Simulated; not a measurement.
Reactions of `[F][Ti]([SH])([Cl])[Cl]`.

Program: an electronic-structure code. Geometries: PBE0-D4/def2-TZVP. ΔE: electronic, gas phase. CCSD(T)/CBS adds triple-zeta CCSD(T) − MP2 to the extrapolated MP2 energy (def2 sets, frozen cores). This one scheme is used for every species. For Ti outer-core shells are correlated without core-valence functions, which leaves a few kJ/mol of doubt a bond. Scalar relativity is left out up to krypton. One conformer a species, not always the lowest.

Q: Order these by ΔE at CCSD(T)/CBS, lowest first. (An estimate is asked.)
A. `[F][Ti]([SH])([Cl])[Cl]` + H–F → `[F][Ti]([F])([Cl])[Cl]` + H₂S
B. `[F][Ti]([SH])([Cl])[Cl]` + CH₃OH → `C[O][Ti]([SH])([Cl])[Cl]` + H–F
C. `[F][Ti]([SH])([Cl])[Cl]` + HCl → `[SH][Ti]([Cl])([Cl])[Cl]` + H–F
D. `[F][Ti]([SH])([Cl])[Cl]` + H₂O → `[OH][Ti]([F])([Cl])[Cl]` + H₂S
E. `[F][Ti]([SH])([Cl])[Cl]` + `O[SiH](O)N[SiH](O)Cl` → `[OH][Ti]([F])([SH])[Cl]` + `O[Si@@H](Cl)N[Si@@H](O)Cl`
F. `[F][Ti]([SH])([Cl])[Cl]` + HCl → `[F][Ti]([Cl])([Cl])[Cl]` + H₂S
G. `[F][Ti]([SH])([Cl])[Cl]` + H₂S → `[SH][Ti]([SH])([Cl])[Cl]` + H–F

A: A (-61.7 kJ/mol), F (-52.2 kJ/mol), D (-31.6 kJ/mol), B (-5.2 kJ/mol), C (+5.7 kJ/mol), E (+26.7 kJ/mol), G (+55.8 kJ/mol).

Largest T1 diagnostic: 0.027, for `[SH][Ti]([SH])([Cl])[Cl]`, so its coupled-cluster energy is less sure.

Wall-clock times of runs on species here (2 to 13 atoms): PBE0-D4/def2-TZVP relaxation (15 runs), 0.6 s to 1.7 min each on 2 to 4 threads, plus one NVIDIA H100 GPU for 4 of the runs; PBE0-D4/def2-TZVP vibrational analysis (11 runs), 0.8 s to 3.7 min each on 2 to 4 threads. They ran on various AMD EPYC, Arm Neoverse and Intel Xeon processors (where recorded). Some hosts and some GPUs were shared, and the program was a development build.
